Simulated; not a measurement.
Cf21+, 77 electrons, occupied as [Xe] 4f14 5d9. All-electron calculation, scalar-relativistic Kohn-Sham, PBE, spin-unpolarised, spherical densities, point nucleus. Program: a radial shooting solver on a logarithmic mesh with Libxc functionals.

Unscreened Slater integrals over Kohn-Sham orbitals (cm^-1).

\begin{tabular}{lr}
integral & value \\ \hline
F0(5d,5d) & 277120 \\
F2(5d,5d) & 147730 \\
F4(5d,5d) & 101960 \\
F0(5d,5p) & 290460 \\
F2(5d,5p) & 153860 \\
G1(5d,5p) & 193330 \\
G3(5d,5p) & 123110 \\
F0(5d,5s) & 302670 \\
G2(5d,5s) & 137580 \\
F0(5d,4f) & 346970 \\
F2(5d,4f) & 101240 \\
F4(5d,4f) & 50631 \\
G1(5d,4f) & 28676 \\
G3(5d,4f) & 30733 \\
G5(5d,4f) & 25964 \\
F0(5p,5p) & 306770 \\
F2(5p,5p) & 165710 \\
F0(5p,5s) & 322120 \\
G1(5p,5s) & 211850 \\
F0(5p,4f) & 376250 \\
F2(5p,4f) & 120640 \\
G2(5p,4f) & 36335 \\
G4(5p,4f) & 33968 \\
F0(5s,5s) & 341370 \\
F0(5s,4f) & 410230 \\
G3(5s,4f) & 47498 \\
F0(4f,4f) & 636040 \\
F2(4f,4f) & 331370 \\
F4(4f,4f) & 214810 \\
F6(4f,4f) & 156690 \\
\end{tabular}

Derived for the open shells (J is the average intra-shell exchange parameter used in DFT+U). 5d: Racah B = F2/49 - 5 F4/441 = 1859 cm^-1, C = 35 F4/441 = 8092 cm^-1, C/B = 4.35, F4/F2 = 0.690, J = (F2 + F4)/14 = 17840 cm^-1.

Run time: the calculation behind this took 0.16 s of wall time on one thread (processor not recorded).
